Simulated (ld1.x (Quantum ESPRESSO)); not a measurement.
## Scattering properties, TM potential for Th (Z = 90)

ld1.x (Quantum ESPRESSO) 7.5 input, shortened:

```
&input
   title='Th', zed=90., rel=1, dft='PBE', iswitch=3,
   config='[Rn] 5f0 6d1 7s0 7p0'
 /
 &inputp
   pseudotype=2, tm=.true., lloc=-1, rcloc=1.60,
   nlcc=.false.
 /
4
6S  1  0   2.00   0.00  1.90  1.90  0.0
6P  2  1   6.00   0.00  2.65  2.65  0.0
6D  3  2   1.00   0.00  4.15  4.15  0.0
5F  4  3   0.00   0.00  1.65  1.65  0.0
 &test
   configts(1)='5f0 6s2 6p6 6d1 7s0 7p0'
 /
```

The phase is arctan(r·u′/u) with u = r·R(r), unwrapped; energies in Ry, scanned from -7 to 5 Ry. A pole is an energy at which the radial function vanishes at the test radius. The pseudo phase is shifted by a multiple of π to meet the all-electron one at the reference energy, and phase errors are pseudo minus all-electron; the curves can meet again beyond the range given. Levels narrower than the energy grid can be missing from the lists of poles.

| channel | radius (bohr) | reference energy (Ry) | poles, all-electron | poles, pseudo | unbroken range about the reference energy with phases within 0.05 rad | phase error 1 Ry above the reference energy (rad) |
| --- | --- | --- | --- | --- | --- | --- |
| s | 4.51 | -5.01 | -1.28, 1.77 | -1.28, 1.72 | below 0.0 | +0.000 |
| p | 4.51 | -3.32 | -3.32, -0.50, 2.83 | -3.32, -1.74, -0.29, 3.12 | below -1.9 | -0.003 |
| d | 4.51 | -1.68 | -1.59, 0.79, 4.45 | -1.59, 0.47, 1.94 | below -0.7 | -0.055 |
| f | 4.51 | -1.90 | -1.89, 0.10, 2.82 | -1.89, 0.11, 2.87 | below 1.1 | +0.002 |

Note: ghost states, extra bound levels that the all-electron valence spectrum of the same l lacks: s at -107.6 eV, p at -24.0 eV. A true bound ghost makes a file unfit for plane-wave use.

Phases in the p channel:

```csv
E (Ry),all-electron,pseudo
-7.00,1.476,1.476
-6.74,1.474,1.474
-6.48,1.472,1.472
-6.22,1.469,1.469
-5.96,1.466,1.466
-5.70,1.463,1.463
-5.44,1.459,1.459
-5.18,1.455,1.455
-4.92,1.451,1.451
-4.66,1.446,1.446
-4.40,1.440,1.440
-4.14,1.433,1.433
-3.88,1.425,1.425
-3.62,1.413,1.413
-3.36,1.347,1.346
-3.10,-1.737,-1.737
-2.84,-1.758,-1.758
-2.58,-1.782,-1.783
-2.32,-1.815,-1.818
-2.06,-1.867,-1.881
-1.80,-1.966,-2.520
-1.54,-2.241,-5.128
-1.28,-3.488,-5.721
-1.02,-4.406,-7.237
-0.76,-4.618,-7.660
-0.50,-4.712,-7.794
-0.24,-4.775,-7.867
0.02,-4.833,-7.922
0.28,-4.904,-7.976
0.54,-5.025,-8.047
0.80,-5.348,-8.169
1.06,-6.632,-8.512
1.32,-7.438,-9.855
1.58,-7.639,-10.599
1.84,-7.726,-10.787
2.10,-7.775,-10.869
2.36,-7.809,-10.917
2.62,-7.836,-10.950
2.88,-7.858,-10.976
3.14,-7.879,-10.997
3.40,-7.900,-11.017
3.66,-7.924,-11.038
3.92,-7.953,-11.060
4.18,-7.995,-11.088
4.44,-8.066,-11.128
4.70,-8.227,-11.193
4.96,-8.906,-11.340
```

Timing: the run behind this needed 6.9 s on one thread (processor not recorded).
